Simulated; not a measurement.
Reactions of `C[Si]1(Cl)CN1`.

Calculated with an electronic-structure code (gas phase, PBE0-D4/def2-TZVP geometries, no zero-point term in ΔE). CCSD(T)/CBS adds triple-zeta CCSD(T) − MP2 to the extrapolated MP2 energy (def2 sets, frozen cores). This one scheme is used for every species, atoms too. No spin–orbit coupling; open shells (•) take unrestricted orbitals. Spin–orbit coupling would lower the free atoms: a little for C, Cl, Si. For Mg outer-core shells are correlated without core-valence functions, so the limit isn't a true one: a few kJ/mol of doubt a bond, and 10 to 20 or more in all where bonds break to atoms. One conformer a species, not always the lowest.

**Question.** Order these by ΔE at CCSD(T)/CBS, lowest first. (Estimate.)
A. `C[Si]1(Cl)CN1` → `CN(C)[Si]Cl`
B. `C[Si]1(Cl)CN1` + `[OH][Mg][F]` → `C[O][Mg][F]` + `Cl[SiH]1CN1`
C. `C[Si]1(Cl)CN1` + H₂ → `C[SiH]1CN1` + HCl
D. `C[Si]1(Cl)CN1` → 2 C• + Cl• + 6 H• + N• + Si•
E. `C[Si]1(Cl)CN1` → `C=C[SiH](N)Cl`

**Answer.** E (-93.8 kJ/mol), A (-4.9 kJ/mol), C (+86.5 kJ/mol), B (+110.7 kJ/mol), D (+4051.8 kJ/mol).

Largest T1 diagnostic: 0.013, for `CN(C)[Si]Cl`.

Wall-clock times of runs on species here (2 to 11 atoms): PBE0-D4/def2-TZVP relaxation (9 runs), 0.15 to 37 s each; PBE0-D4/def2-TZVP vibrational analysis (9 runs), 0.15 s to 3.1 min each. They ran on 2 to 4 threads of various AMD EPYC, Arm Neoverse and Intel Xeon processors (where recorded). Some hosts were shared with other jobs. The program was a development build.
